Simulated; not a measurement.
Reaction (ligand exchange at the Si–N bond): `C[N]([SiH3])[AlH][F]` + `CO[Si](O)(O)O` → `CO[Si](O)(O)O[SiH3]` + `C[NH][AlH][F]`

Calculated with an electronic-structure code (gas phase, PBE0-D4/def2-TZVP geometries, no zero-point term in ΔE). CCSD(T)/CBS adds triple-zeta CCSD(T) − MP2 to the extrapolated MP2 energy (def2 sets, frozen cores). DFT in def2-TZVPP. Each species was taken in one conformer, which may not be the lowest.

```
             level  ΔE (kJ/mol)  difference from CCSD(T)/CBS
           PBE0-D4        -58.6                          3.2
           ωB97X-V        -63.2                         -1.4
           ωB97M-V        -61.3                          0.5
            B2PLYP        -66.3                         -4.5
               PBE        -56.0                          5.8
            r2SCAN        -61.1                          0.7
              PBE0        -59.6                          2.2
CCSD(T)/def2-TZVPP        -61.5                          0.3
     HF/def2-QZVPP        -84.1                        -22.3
SCS-MP2/def2-QZVPP        -64.6                         -2.8
       CCSD(T)/CBS        -61.8                            0
```

Largest T1 diagnostic among the species: 0.012.

In def2-TZVPP, CCSD(T) changes the Hartree–Fock value by +21.4 kJ/mol (the triples alone add +3.6 kJ/mol) and MP2 changes it by +23.5 kJ/mol. From PBE to PBE0 (25 % exact exchange), in def2-TZVPP and without D4, ΔE moves by −3.6 kJ/mol.

CCSD(T)/CBS has its own doubt, a few kJ/mol and more with outer-core shells, so smaller differences from it don't rank the levels.

Wall-clock times of runs on species here (9 to 15 atoms): PBE0-D4/def2-TZVPP single point (4 runs), 3 to 3.5 s each on 2 to 4 threads, plus one NVIDIA H100 GPU for one of the runs; CCSD(T)/def2-TZVPP single point (4 runs), 11 s to 8.8 min each on 2 to 4 threads, plus one NVIDIA H100 GPU for one of the runs. They ran on various AMD EPYC and Arm Neoverse processors (where recorded). Some hosts and some GPUs were shared, and the program was a development build.
